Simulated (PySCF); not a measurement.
Wall times of GIAO shielding runs at PBE0/pcSseg-1 with PySCF 2.14 (density fitting, gas phase, population analyses included), each on 1 thread of an Arm Neoverse V1, shared host:

| SMILES | atoms | basis functions | SCF cycles | wall time (s) |
| --- | --- | --- | --- | --- |
| [BH2-]1OCCO1 | 11 | 115 | 13 | 7.3 |
| [SiH3]/C=C(/Cl)C[SiH3] | 15 | 168 | 14 | 21 |
| CCCCCCCC | 26 | 226 | 12 | 43 |
| CC(C)CCC(C)C | 26 | 226 | 12 | 43 |
| CC(C)(C)C(C)(C)C | 26 | 226 | 12 | 43 |
| CCCC1=CC=C/C1=C/Cl | 21 | 232 | 14 | 73 |
| CCC#CC1=C[C@@H](Cl)CC1 | 21 | 232 | 15 | 64 |
| C[P@H](=S)c1ccccc1P | 20 | 241 | 14 | 56 |

**Question.** How does the time grow with the number of basis functions N?

**Answer.** A log–log fit gives t ∝ N^2.9 over this range; fixed costs weigh on the small cases, and a shared host adds scatter.

**Question.** Estimate size and time for `[O+]#[Si-]`, `[SiH3]Nc1cscc1S`, `Cl[SiH2]N1[SiH2]CN[SiH2][SiH2]1`, `C#C[C@@H]1CS[C@H](F)C1=O`.

**Answer.** [O+]#[Si-]: 41 functions, 1.5 s measured (the fit gives 0.37 s); [SiH3]Nc1cscc1S: 192 functions, 40 s measured (the fit gives 31 s); Cl[SiH2]N1[SiH2]CN[SiH2][SiH2]1: 226 functions, 55 s measured (the fit gives 50 s); C#C[C@@H]1CS[C@H](F)C1=O: 185 functions, 28 s measured (the fit gives 28 s).
